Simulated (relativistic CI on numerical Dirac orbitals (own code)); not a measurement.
## Slater and spin-orbit integrals, Hs73+

Computed by Dirac-Coulomb-Breit CI, orbitals from a KLI potential per configuration, model QED (radiative potential, 1s self-energy scaled to tabulated hydrogen-like ionisation energies), unscaled Slater integrals (own radial code, finite nucleus).

Slater integrals F^k, G^k are unscaled and averaged over j, outside the closed core [Ar] 3d10; ζ comes from projecting the Hamiltonian with its Breit term on Σ l·s of the shell.

- 4s2 4p5: ζ(4p) = 4.0584e+06 cm⁻¹; <r>(4p) = 0.2395, <r^2>(4p) = 0.06552 (bohr units).
- 4s2 4p4 4d: F^2(4p,4p) = 412480, ζ(4p) = 4.0617e+06, F^2(4p,4d) = 408620, G^1(4p,4d) = 497050, G^3(4p,4d) = 319160, ζ(4d) = 448240 cm⁻¹; <r>(4p) = 0.2395, <r^2>(4p) = 0.06552, <r>(4d) = 0.2404, <r^2>(4d) = 0.0663 (bohr units).
- 4s2 4p4 4f: F^2(4p,4p) = 412330, ζ(4p) = 4.055e+06, F^2(4p,4f) = 422380, G^2(4p,4f) = 311450, G^4(4p,4f) = 234250, ζ(4f) = 100970 cm⁻¹; <r>(4p) = 0.2396, <r^2>(4p) = 0.06558, <r>(4f) = 0.2182, <r^2>(4f) = 0.05344 (bohr units).

Averages of the first 10 configurations, taken without configuration mixing, which lowers the lowest level and can move excited configurations by several eV; other configurations of the list can lie among them:

```
Configuration  Parity  States  Average energy above the lowest level (eV)
      4s2 4p5     odd       6                                       252.7
   4s2 4p4 4d    even     150                                       878.3
       4s 4p6    even       2                                       983.6
   4s2 4p4 4f     odd     210                                      1284.4
    4s 4p5 4d     odd     120                                      1601.2
    4s 4p5 4f    even     168                                      2007.4
4s2 4p3 4d 4f    even    2800                                      1911.4
   4s 4p4 4d2    even    1350                                      2224.3
       4p6 4d    even      10                                      2342.8
       4p6 4f     odd      14                                      2749.1
```

Timing: the calculation behind this needed 2.1 s (wall time) on one thread of AMD EPYC 7R43 (Zen 3). The host was shared with other jobs.
